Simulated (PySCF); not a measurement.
**A series of derivatives of C=C[SiH2]OC(C)=S**

Parent skeleton `[CH2:1]=[CH:2][SiH2:3][O:4][C:5]([CH3:6])=[S:7]`; one hydrogen on atom 2 is replaced by X. Hydrogens on one atom are averaged.

How the numbers were obtained: coordinates at the GFN2-xTB level, shielding tensors at PBE0/pcSseg-1 (GIAO), in PySCF 2.14.0 with density-fitted response routines (no solvent model, equivalent nuclei averaged, no relativistic terms, one conformer).

Referencing at the same level of theory: TMS for 13C and 29Si and 1H; 17O against H2O; 33S vs CS2.

Parent (X = H): C1 144.9, C2 140.7, Si3 -36.2, O4 267.5, C5 233.9, C6 37.3, S7 496.4, H(C1) 6.36, H(Si3) 5.35 ppm. Effects are Δδ = δ(X) − δ(H), positive for deshielding.

(1) Order these by the shift of C1, most shielded first.
A. X = SSiH3
B. X = OC2H5
C. X = COOH
D. X = COCH3
E. X = C(S)CH3
F. X = CH3

(2) Order these by the shift of C2, most shielded first.
A. X = C(S)CH3
B. X = CH2SiH3
C. X = OC2H5
D. X = COCH3
E. X = SSiH3
F. X = CH3

Results:

(1) B (-44.5 ppm), E (-12.7 ppm), A (-10.8 ppm), F (-9.2 ppm), D (-6.6 ppm), C (+7.1 ppm).

(2) E (+3.2 ppm), F (+5.1 ppm), B (+7.5 ppm), D (+19.0 ppm), A (+25.1 ppm), C (+29.8 ppm).

Unscaled 17O shifts of doubly bonded oxygen tend to come out too high, by tens of ppm or more. Experimental scales use liquid or dissolved standards, which lie at an offset from isolated H2O (liquid H2O: subtract about 36 ppm).

Run times: 8 timed runs behind this (PBE0/pcSseg-1 NMR shielding; inputs of 15 to 22 atoms) took 41 s to 2.2 min of wall time each (median 1.8 min), on one thread of Arm Neoverse N1 or Arm Neoverse V1. The hosts were shared with other jobs.
